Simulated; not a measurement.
Series: 14-atom H-ended GeSn nanodots. Gas-phase values, no solvent. Each species was relaxed from one start; no search for lower structures was made at this level. In the def2 sets, heavy atoms carry core potentials. All members: neutral, multiplicity 1. Level: PBE0-D3(BJ)/def2-SVP // PBE-D3(BJ)/def2-SVP, beside PBE-D3(BJ)/def2-SVP at the same geometries.  The sites of the replaced atoms aren't shown; other arrangements give other values. Orbital energies are measured against the vacuum level.

| species | LUMO, PBE (eV) | LUMO, PBE0-D3(BJ) (eV) |
|---|---|---|
| Ge6Sn8H20 nanodot, form with Sn on one chosen set of sites | -2.27 | -1.53 |
| Ge10Sn4H20 nanodot, form with Sn on one chosen set of sites | -1.85 | -1.11 |
| Ge12Sn2H20 nanodot, form with Sn on one chosen set of sites | -1.82 | -1.05 |
| Ge11Sn3H20 nanodot, form with Sn on one chosen set of sites | -1.82 | -1.08 |
| Ge13Sn1H20 nanodot, form with Sn on one chosen set of sites | -1.74 | withheld |
| Ge14H20 nanodot | -1.50 | -0.83 |

Fit y = a + b·x, y being the LUMO at the first level, to the 5 complete rows by least squares, with x = the PBE value in eV. Give a, b and the rms residual, and predict the withheld value.

Means of the 5 rows: x̄ = -1.852, ȳ = -1.12 eV. Σ(x − x̄)² = 0.30068 and Σ(x − x̄)(y − ȳ) = 0.277, so b = 0.921 and a = ȳ − b·x̄ = 0.586 eV. The rms residual is 0.027 eV. At x = -1.74 the line gives -1.02 eV. The run for Ge13Sn1H20 nanodot, form with Sn on one chosen set of sites gave -0.98 eV, so the line is off by 0.04 eV, within twice the rms residual.

Codes: unnamed code.
